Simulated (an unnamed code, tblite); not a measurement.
Cost and result up the ladder for Ni(dadMe)Me2 (C6H14N2Ni) (23 atoms). Total charge 0; singlet. Geometry: PBE-D4/def2-SVP.

```xyz
23

Ni   -0.340   -0.427   -0.232
N     1.008   -0.217    1.156
C     1.390   -1.194    2.154
C     1.470    1.010    1.269
C     1.004    1.930    0.268
N     0.084    1.453   -0.541
C    -0.386    2.283   -1.629
H     0.481   -1.587    2.655
H     2.076   -0.775    2.922
H     1.875   -2.064    1.666
H     2.158    1.315    2.081
H     1.401    2.959    0.179
H     0.039    3.310   -1.598
H    -0.114    1.811   -2.597
H    -1.493    2.342   -1.614
C    -1.906   -0.437   -1.344
H    -2.498    0.468   -1.083
H    -2.566   -1.322   -1.261
H    -1.585   -0.354   -2.407
C    -0.509   -2.332   -0.057
H     0.509   -2.756    0.084
H    -0.982   -2.847   -0.917
H    -1.118   -2.569    0.845
```

The unnamed code on 4 threads of Intel Xeon 6975P-C on a shared host; xTB runs through tblite. Times are rough, summed over both states, and most runs start from the orbitals of an earlier one. No level here is sound enough to serve as a yardstick. The other state is a doublet.

The xTB rows come from tblite.

Raw xTB energies of ions are shifted by several eV.

| level | functions | wall time | vertical IE (eV) | remarks |
| --- | --- | --- | --- | --- |
| GFN2-xTB | 55 | – | 11.55 | – |
| GFN1-xTB | 69 | – | 12.91 | – |
| PBE-D4/def2-TZVP (with forces) | 377 | 20 s | 7.01 | restricted SCF unstable in HF (singlet) |
| r2SCAN-D4/def2-TZVP | 377 | 53 s | 6.71 | restricted SCF unstable in HF (singlet) |
